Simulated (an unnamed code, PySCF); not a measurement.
Molecule: AlN, charge 0, multiplicity 3. SMILES: [N]=[Al]
Coordinates optimised at B3LYP-D3(BJ)/def2-TZVP (unnamed code):
```
Al
N 1 1.7925
```
Charge 0, spin multiplicity 3.

Dipole moments at this geometry, in debye (magnitudes). All calculations are spin-unrestricted. The CCSD(T) value is built on a UHF solution (⟨S²⟩ = 2.08) that is a saddle point in the SCF stability analysis, not the lowest UHF solution.

```tsv
level	program	dipole (D)
PBE/def2-TZVPD	unnamed code	2.90
BLYP/def2-TZVPD	unnamed code	2.93
revPBE/def2-TZVPD	unnamed code	2.85
B3LYP/def2-TZVPD	unnamed code	2.85
TPSSh/def2-TZVPD	PySCF	2.69
r2SCANh/def2-TZVPD	unnamed code	2.76
PW6B95/def2-TZVPD	PySCF	2.77
CAM-B3LYP/def2-TZVPD	unnamed code	2.67
CCSD(T)/aug-cc-pV(D+d)Z	unnamed code	?
```

Task: What belongs in the gaps?

Result: 
- CCSD(T)/aug-cc-pV(D+d)Z, dipole (D): 2.54
